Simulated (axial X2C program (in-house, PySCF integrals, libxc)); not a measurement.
**MdNC: the levels of the configuration f12 s1 d(πδ)1**

Computed with an axial X2C code built on PySCF integrals: two-component X2C with atomic mean-field Coulomb and Gaunt terms, basis Md dyall-v3z, N dyall-av3z, C dyall-v3z (cores contracted in-house). Orbitals come from Hartree–Fock averaged over the configuration Md f12 s1 d(πδ)1; CI then distributes these electrons over the f, s, d(πδ) shells of Md, the count in the first shell held. The speed of light was multiplied by 100, so these are model numbers.

Md–N–C held linear, bonds 2.321 and 1.170 Å (the second held) (near the minimum of the configuration average).

Lowest levels of this model:

```
Ω  energy (cm⁻¹)     g∥  μ (D)       configuration
3              0  10.01  -4.56  100% f12 s1 d(πδ)1
2              0   6.00  -4.56  100% f12 s1 d(πδ)1
1              1   2.00  -4.56  100% f12 s1 d(πδ)1
0              1   0.00  -4.56  100% f12 s1 d(πδ)1
0              1   0.00  -4.56  100% f12 s1 d(πδ)1
1              2   6.01  -4.56  100% f12 s1 d(πδ)1
4            269  12.01  -5.18  100% f12 s1 d(πδ)1
3            270   8.00  -5.18  100% f12 s1 d(πδ)1
2            270   4.00  -5.18  100% f12 s1 d(πδ)1
1            271   0.00  -5.18  100% f12 s1 d(πδ)1
0            271   0.24  -5.18  100% f12 s1 d(πδ)1
0            271   0.24  -5.18  100% f12 s1 d(πδ)1
5            813  14.01  -5.75  100% f12 s1 d(πδ)1
4            814  10.00  -5.75  100% f12 s1 d(πδ)1
3            815   6.00  -5.75  100% f12 s1 d(πδ)1
2            816   2.00  -5.75  100% f12 s1 d(πδ)1
1            816   2.01  -5.75  100% f12 s1 d(πδ)1
2           1374   8.01  -4.81  100% f12 s1 d(πδ)1
0           1374   0.00  -4.81  100% f12 s1 d(πδ)1
7           1389  18.01  -4.81  100% f12 s1 d(πδ)1
6           1390  14.00  -4.81  100% f12 s1 d(πδ)1
5           1390  10.00  -4.81  100% f12 s1 d(πδ)1
4           1390   6.00  -4.81  100% f12 s1 d(πδ)1
3           1391   1.99  -4.81  100% f12 s1 d(πδ)1
0           1590   0.00  -4.79  100% f12 s1 d(πδ)1
8           1702  20.01  -5.38  100% f12 s1 d(πδ)1
7           1702  16.00  -5.38  100% f12 s1 d(πδ)1
6           1703  12.00  -5.38  100% f12 s1 d(πδ)1
5           1703   8.00  -5.38  100% f12 s1 d(πδ)1
4           1703   3.99  -5.38  100% f12 s1 d(πδ)1
```

g∥ is the magnitude of 2⟨Lz + ge Sz⟩ for the +Ω component. μ is positive if the C end is positive.

Q: From Ω and g∥ of the lowest level, whose 2⟨Lz + ge Sz⟩ is positive, find ⟨Sz⟩ and ⟨Lz⟩ (ge = 2.0023).

A: Ω = ⟨Lz⟩ + ⟨Sz⟩ = 3 and ⟨Lz⟩ + ge⟨Sz⟩ = 5.005, so ⟨Sz⟩ = 2.00 and ⟨Lz⟩ = 1.00.

Occupations of the active spinors in the lowest level by ω, shell by shell in order of energy: -7/2: 0.40; -5/2: 1.00 0.61 0.00; -3/2: 1.00 0.91 0.68 0.00; -1/2: 1.00 0.12 0.00 0.29; 1/2: 0.98 1.00 1.00 0.00; 3/2: 0.98 1.00 0.00 0.02; 5/2: 0.99 1.00 0.02; 7/2: 1.00. The leading determinant has weight 0.59 among 326.

This point took 9 s on 1 thread of Arm Neoverse V1, on a shared host.

There is no dynamic correlation: spin–orbit spacings and, for f shells, spacings inside one term are the most reliable numbers, splittings between terms come out too wide, and energies between configurations are not reliable, so the lowest level need not be the ground state of the molecule. With the count in the first shell held, other counts are excluded: this configuration can lie several eV above the ground configuration of the molecule. At most 4 roots were kept for each Ω > 0 (twice that for Ω = 0) within 2.2 eV of the lowest, so higher up levels can be missing between those listed; levels with Ω > 0 are doubly degenerate and listed once, Ω = 0 levels singly. The molecule was held linear; bending was not examined.
